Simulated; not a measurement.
Reaction: SiH3Br (bromosilane, SMILES [SiH3]Br) → SiH2Br (SMILES Br[SiH2], doublet) + H (doublet) (the H-Si bond breaks)
Each species at its own B3LYP-D3(BJ)/def2-TZVP minimum.

Total energies in hartree. Open shells are spin-unrestricted; no spin-orbit coupling. Correlated methods leave the cores frozen (noble-gas shells, and filled d and f shells in the p block). No relativity. For partners of very few electrons the exact lower level stands in for a higher one. Spin-orbit terms, left out, matter mostly for free halogen atoms such as Br; here Br stays bonded on both sides, and they are small.

```tsv
species	HF/def2-TZVPP	CCSD(T)/def2-TZVPP	HF/def2-QZVPP	CCSD(T)/def2-QZVPP	CCSDT(Q)/def2-TZVPP
1: SiH3Br (bromosilane, SMILES [SiH3]Br)	-2863.14960	-2863.48893	-2863.20832	-2863.57457	-2863.49036
2: SiH2Br (SMILES [SiH2]Br, doublet)	-2862.52861	-2862.83822	-2862.58704	-2862.92231	-2862.83982
3: H (doublet)	-0.49981	-0.49981	-0.49998	-0.49998	-0.49981
```

Task: Work out the bond dissociation energy (electronic) in kcal/mol: take Hartree-Fock from def2-QZVPP, extrapolate the CCSD(T) correlation energy as X^-3 (X = 3, 4), and add CCSDT(Q) - CCSD(T) in def2-TZVPP. 1 hartree = 627.51 kcal/mol.

Result: 
Species 1: correlation (64·(-0.36625) - 27·(-0.33933))/37 = -0.38589; step -0.00143; E1 = -2863.20832 + (-0.38589) + (-0.00143) = -2863.59564
Species 2: correlation (64·(-0.33527) - 27·(-0.30961))/37 = -0.35399; step -0.00160; E2 = -2862.58704 + (-0.35399) + (-0.00160) = -2862.94263
Species 3: correlation (64·(0.00000) - 27·(0.00000))/37 = 0.00000; step +0.00000; E3 = -0.49998 + (0.00000) + (+0.00000) = -0.49998
-1·E1 +1·E2 +1·E3 = 0.15303 hartree = 96.0 kcal/mol.
